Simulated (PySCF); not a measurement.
C₅H₆N₂: calculation and literature

Numbering as in the mapped SMILES `[NH2:1][c:2]1[cH:3][cH:4][cH:5][n:6][cH:7]1` (H(Xn): hydrogen on atom n).

Published estimates (parent shift plus substituent increments) and measurements: δ 13C C2 145.1; C5 139.0; C7 137.9; C4 124.5; C3 121.5; δ 1H H(C7) 8.08; H(C5) 7.99; H(C4) 7.05; H(C3) 6.97 ppm (estimated from measurements, as parent shift plus tabulated substituent increment; solution, not stated per compound (mostly CDCl3 or CCl4); Pretsch, Buehlmann, Badertscher, Structure Determination of Organic Compounds, 4th ed. (2009)).

How the numbers were obtained: coordinates at the GFN2-xTB level, shieldings: GIAO PBE0/pcSseg-1, in PySCF (one computed conformer, non-relativistic Hamiltonian, averaged over atoms made equivalent by symmetry, fast rotation or ring inversion, isolated molecule).

Task: Set the calculated values beside the experiment.

Result: 
Reference values: estimated from measurements, as parent shift plus tabulated substituent increment (solution, not stated per compound (mostly CDCl3 or CCl4); Pretsch, Buehlmann, Badertscher, Structure Determination of Organic Compounds, 4th ed. (2009)).
```json
{"atoms": "C2", "quantity": "δ 13C", "reference": "145.1", "computed": "147.0", "computed, scaled": "141.1"}
{"atoms": "C5", "quantity": "δ 13C", "reference": "139.0", "computed": "144.1", "computed, scaled": "138.2"}
{"atoms": "C7", "quantity": "δ 13C", "reference": "137.9", "computed": "139.6", "computed, scaled": "133.9"}
{"atoms": "C4", "quantity": "δ 13C", "reference": "124.5", "computed": "128.5", "computed, scaled": "123.1"}
{"atoms": "C3", "quantity": "δ 13C", "reference": "121.5", "computed": "122.8", "computed, scaled": "117.5"}
{"atoms": "H(C7)", "quantity": "δ 1H", "reference": "8.08", "computed": "8.29", "computed, scaled": "7.91"}
{"atoms": "H(C5)", "quantity": "δ 1H", "reference": "7.99", "computed": "8.24", "computed, scaled": "7.87"}
{"atoms": "H(C4)", "quantity": "δ 1H", "reference": "7.05", "computed": "7.18", "computed, scaled": "6.86"}
{"atoms": "H(C3)", "quantity": "δ 1H", "reference": "6.97", "computed": "6.94", "computed, scaled": "6.64"}
```

Computed shifts are σ(ref) − σ with the named reference compound (TMS for H and C) calculated as an isolated molecule at the same level. The measured values may be among those fitted. Empirical linear scaling, fitted to shifts measured mostly in CDCl3 for H and C (δ vs TMS): 13C (scatter 2.1 ppm rms, 2.3 ppm with the 13 outliers that the fit left out); 1H (scatter 0.17 ppm rms, 0.18 ppm with the 4 outliers that the fit left out). Occasional misses reach two or three times the rms, and more in compound classes unlike the fitted ones. H not on carbon is unscaled (vs computed TMS).

Task: How far are the unscaled 13C shifts from the references?

Result: Mean signed difference +2.80 ppm, mean absolute 2.80 ppm over 5 comparisons; the largest is +5.1 ppm at C5 (aromatic CH next to a ring nitrogen).

Task: How far are the unscaled 1H shifts from the references?

Result: Mean signed difference +0.14 ppm, mean absolute 0.15 ppm over 4 comparisons; the largest is +0.25 ppm at H(C5) (hydrogen on an aromatic CH next to a ring nitrogen).

The PBE0/pcSseg-1 NMR shielding run behind this (13 atoms in its input) took 15 s of wall time on one thread (processor not recorded).
